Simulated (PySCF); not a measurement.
# NQR parameters of [Pt(PMe2H)Cl3]- (SMILES C[PH](C)->[Pt-]([Cl])([Cl])[Cl])

Bonds: Pt1-P2 2.199 Å, Pt1-Cl12 2.335 Å, Pt1-Cl13 2.359 Å, Pt1-Cl14 2.376 Å, P2-C3 1.829 Å, P2-C4 1.829 Å. P2 carries H5; C3 carries H6, H7, H8; C4 carries H9, H10, H11.

Total charge -1.

Method: field gradients with picture change at PBE0/pcSseg-1 (x2c-TZVPall-2c with s functions decontracted on Pt, pcSseg-1 with s functions decontracted on P, pcSseg-1 with s functions decontracted on Cl), two-component X2C with spin–orbit coupling (screened-nuclear two-electron part), no solvent, finite nuclei, structure from PBE0-D3(BJ)/def2-SVP; PySCF 2.14 with density-fitted X2C routines.

Quadrupole moments (barn): 35Cl -0.08165.

**Question.** Give Vzz, the asymmetry η and eQq/h.

**Answer.** 
```tsv
nucleus	atoms	Vzz (au)	η	eQq/h (MHz)
35Cl	Cl12/Cl14	2.421	0.08	-46.4
35Cl	Cl13	2.106	0.21	-40.4
```

**Question.** Where would the pure NQR of 35Cl at Cl12/Cl14 lie?

**Answer.** I = 3/2: ν = ½|eQq/h|(1 + η²/3)^½ = 23 MHz, an estimate for the free molecule; solids mostly lie some per cent lower.

**Question.** What do the heavy atoms' gradients become without picture change?

**Answer.** 
```
atoms  with picture change  without
  Pt1                1.426   -2.398
```

Vzz in au. Without picture change the untransformed operator acts on decoupled orbitals, whose amplitude near the nucleus is too large.

Run time: the PySCF run behind this (14 atoms in its input) took 16 min of wall time on one thread of Arm Neoverse V2, with a peak memory of 2.5 GiB. The host was shared, so the time is rough.
